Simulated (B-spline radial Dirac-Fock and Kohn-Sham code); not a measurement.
# Po⁷⁸⁺: scattering cross sections and density moments

System: polonium as Po⁷⁸⁺ in the configuration [He] 2s2 2p2.

Model: configuration-average Dirac-Fock orbitals. Program: a radial finite-basis atomic code.

| Quantity | Value |
| --- | --- |
| Sum of ⟨r⟩ | 0.2696 bohr |
| Sum of ⟨r²⟩ | 0.01793 bohr² |
| Sum of ⟨1/r⟩ | 311.13 per bohr |
| Langevin diamagnetic susceptibility | -0.0142 × 10⁻⁶ cm³/mol |
| Lamb shielding (α²/3)Σ⟨1/r⟩ | 5523 ppm |

Coherent scattering is the Thomson cross section weighted by f₀², without anomalous dispersion; incoherent scattering is Klein-Nishina weighted by S. The Lamb formula is the non-relativistic shielding expression. Electron correlation is left out. A dash stands where the photon energy is too low for the approximation behind that column; near and below the binding energies the other columns are rough too.

```
hν (keV)  coherent (b)  incoherent (b)  incoherent per electron (b)
       1         23.95               –                            –
  8.0478         23.73               –                            –
      10         23.61               –                            –
 17.4793         22.94               –                            –
      20         22.64               –                            –
      50         17.51               –                            –
     200         4.098           1.566                        0.261
     500         1.030           1.472                        0.245
```

Incoherent scattering overtakes coherent scattering between 200 and 500 keV.

Values without a named source are computed, but for edge energies of neutral atoms, which are taken from tables.
